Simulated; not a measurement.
Consider the ligand exchange at the Si–C bond: `FCCC[SiH3]` + `F[SiH2]P` → `F[SiH2]P[SiH3]` + `CCCF`.

Calculated with an electronic-structure code (gas phase, PBE0-D4/def2-TZVP geometries, no zero-point term in ΔE). CBS: MP2 limit from def2 TZ/QZ plus the TZ coupled-cluster correction, frozen cores. Each species was taken in one conformer, which may not be the lowest.

| species | CCSD(T)/CBS(def2) energy (Eh) |
| --- | --- |
| `FCCC[SiH3]` | -508.43885 |
| `F[SiH2]P` | -732.27050 |
| `F[SiH2]P[SiH3]` | -1022.56126 |
| `CCCF` | -218.16231 |

Task: Work out ΔE.

Result: ΔE = (-1022.56126) + (-218.16231) − (-508.43885) − (-732.27050) = -0.01422 Eh = -37.3 kJ/mol.

Largest T1 diagnostic among the species: 0.013.

In def2-TZVPP, CCSD(T) changes the Hartree–Fock value by −3.3 kJ/mol (the triples alone add −1.4 kJ/mol) and MP2 changes it by −5.2 kJ/mol.

Wall-clock times of runs on species here: CCSD(T)/def2-TZVPP single point (4 runs), 29 s to 9.7 min each. They ran on 2 to 4 threads of various Arm Neoverse and Intel Xeon processors. Shared hosts; development build.
